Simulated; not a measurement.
Species: Cf5+. Configuration: [Rn] 5f7. All-electron calculation, scalar-relativistic Kohn-Sham, LDA (Slater exchange, VWN5 correlation), spin-polarised, spherical densities, finite nucleus; open shells are filled with parallel spins first (spin-orbit coupling, left out, can overturn this in heavy ions); Fermi nuclear charge, rms radius 5.84 fm (estimated from 0.836 A^(1/3) + 0.57 fm). Program: a radial shooting solver on a logarithmic mesh with Libxc functionals.

Normalised radial functions P(r) = r R(r), r in bohr:

```
   r/bohr * 5d up (the largest magnitude, 1.33, reaches the edge; | marks zero)
0.0006912                             *
0.0009368                             *
  0.00126                             *
 0.001693                             *
 0.002295                             *
 0.003086                             *
 0.004148                             *
 0.005622                             *
 0.007559                             *
  0.01016                             *
  0.01377                             |*
  0.01852                             |*
   0.0249                             | *
  0.03374                             |   *
  0.04536                             |      *
  0.06099                             |         *
  0.08266                             |          *
   0.1111                             |       *
   0.1494                           * |
   0.2025                 *           |
   0.2722              *              |
    0.366                          *  |
   0.4961                             |               *
    0.667                             |                          *
   0.8967                             |                      *
    1.215                             |          *
    1.634                             |   *
    2.197                             |*
    2.977                             *
    4.003                             *
    5.381                             *
```

5d up: eigenvalue -194.25 eV, 2 radial nodes at r = 0.143, 0.385 bohr, <r> = 0.767 bohr, 90 % of the charge inside 1.11 bohr.

Run time: the run behind this needed 0.35 s of wall time on one thread (processor not recorded).
